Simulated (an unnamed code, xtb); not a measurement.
# Relative energy of two structures of C2H4NaSi+

Structure X is a singlet given by its coordinates and structure Y is a singlet given by its coordinates. Both are isolated ions in the gas phase, relaxed with B3LYP-D3(BJ)/def2-SVP.

X (Å):

```xyz
8

C     1.4766   -0.8641    1.1437
C     0.3412   -0.5713    0.4684
Na    1.8765   -2.8607   -2.9310
Si    0.0996   -1.1992   -1.2498
H     1.6613   -0.5116    2.1649
H     2.2729   -1.4732    0.6976
H    -0.4200    0.0421    0.9658
H    -1.2547   -0.6616   -1.6309
```

Close contacts (Å): C1–C2 1.35, C2–Si4 1.85, Na3–Si4 2.96, C1–H5 1.10, C1–H6 1.10, C2–H7 1.10, Si4–H8 1.51.

Y (Å):

```json
{"atom": "C", "x (Å)": "0.1903", "y (Å)": "-0.7004", "z (Å)": "-1.0960"}
{"atom": "C", "x (Å)": "0.2758", "y (Å)": "0.5659", "z (Å)": "-1.5714"}
{"atom": "Na", "x (Å)": "-1.3488", "y (Å)": "-3.7430", "z (Å)": "1.6464"}
{"atom": "Si", "x (Å)": "-0.8908", "y (Å)": "-1.1402", "z (Å)": "0.3315"}
{"atom": "H", "x (Å)": "0.7905", "y (Å)": "-1.4759", "z (Å)": "-1.5886"}
{"atom": "H", "x (Å)": "0.9195", "y (Å)": "0.8251", "z (Å)": "-2.4207"}
{"atom": "H", "x (Å)": "-0.2958", "y (Å)": "1.3882", "z (Å)": "-1.1270"}
{"atom": "H", "x (Å)": "-1.4994", "y (Å)": "0.1973", "z (Å)": "0.6689"}
```

Close contacts (Å): C1–C2 1.36, C1–Si4 1.84, Na3–Si4 2.95, C1–H5 1.10, C2–H6 1.10, C2–H7 1.10, Si4–H8 1.51.

Q: Which of the two would you expect CCSD(T)/def2-TZVP electronic energies to favour?

A: Too close to call at this level: CCSD(T)/def2-TZVP gives E(Y) − E(X) = −2.09 kJ/mol.

Level by level:

| level | geometry | E(Y) − E(X) (kJ/mol) | departure from the last row (kJ/mol) | job, with rough time for the two |
| --- | --- | --- | --- | --- |
| B3LYP-D3(BJ)/def2-SVP | B3LYP-D3(BJ)/def2-SVP | −1.91 | +0.18 | optimisation, 47 s |
| HF/def2-TZVP | B3LYP-D3(BJ)/def2-SVP | −1.89 | +0.20 | part of the CCSD(T) run |
| MP2/def2-TZVP | B3LYP-D3(BJ)/def2-SVP | −1.87 | +0.22 | part of the CCSD(T) run |
| CCSD(T)/def2-TZVP | B3LYP-D3(BJ)/def2-SVP | −2.09 |  | single point, 80 s |

The largest departure from CCSD(T)/def2-TZVP is that of MP2/def2-TZVP, 0.22 kJ/mol. Levels run at GFN2-xTB geometries aren't shown.

With harmonic frequencies from B3LYP-D3(BJ)/def2-SVP (ideal gas, rigid rotor, one conformer each, 298.15 K, 1 atm): on the last row, ΔE + ΔZPE = −1.63, ΔH = −1.75, ΔG = −1.19 kJ/mol.

The correlated steps freeze 8 core orbitals; the last core shell of Na is correlated, in a basis made for valence electrons. Codes used: unnamed code; the last row on 2 threads of Intel(R) Xeon(R) Processor @ 2.50GHz (Skylake/Cascade Lake) on a shared host.
